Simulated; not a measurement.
# Energy profile

The step: CH₅GaS₂ ([CH3][Ga]([SH])[SH]) → CH₃GaS ([CH3][Ga][S]) + H₂S; bonds formed: S2–H4; bonds broken: Ga1–S2, S3–H4 (atoms numbered as in the saddle structure below).

```xyz
9
angstrom
Ga 0.4894 -0.4293 -0.2105
S -0.7609 1.2152 -1.6857
S 1.1399 -1.4127 -1.9341
H 0.0226 0.0890 -2.3166
C 0.2838 -0.0473 1.6824
H -1.8931 0.4923 -1.6609
H 0.5861 0.9821 1.8808
H -0.7633 -0.1627 1.9680
H 0.8956 -0.7266 2.2766
```

Electronic energies by CCSD(T) at an estimated basis limit (MP2 extrapolated from triple and quadruple zeta, plus CCSD(T) − MP2 in triple zeta), on PBE0-D4/def2-TZVP structures; CH$_{5}$GaS$_{2}$, closed shell; no counterpoise correction. Basis: def2-TZVPP and def2-QZVPP; cores frozen in the correlated methods. Filled d shells of the heavier atoms are correlated. The def2 sets are not built for correlating such inner shells, so the correlated values are less sure here. Extrapolation: Hartree–Fock as exp(−7.88 √X), correlation as X^−2.97.

Question: Give the profile in eV, counted from the start structure. (To be estimated.)

Answer: By the calculation:
```json
{"point": "start structure", "eV": "0.000"}
{"point": "saddle", "eV": "1.618"}
{"point": "end structure", "eV": "1.358"}
{"point": "separated: CH$_{3}$GaS (linked as [CH3][Ga][S]; Ga1, S3, C5, H7, H8, H9; singlet) + H$_{2}$S (S2, H4, H6; singlet)", "eV": "1.618"}
```

No T1 diagnostic of these runs exceeds 0.017.

For scale, one of the runs: CCSD(T)/def2-TZVPP, 233 basis functions, launched by `dft run in.yaml --threads 4 --pin off --events-out ev --progress --plain --max-ram 9574MiB`. Time: 2.7 min of wall clock on 4 CPU threads of an Intel Xeon; the host was shared. Peak host memory: 3.8 GiB.
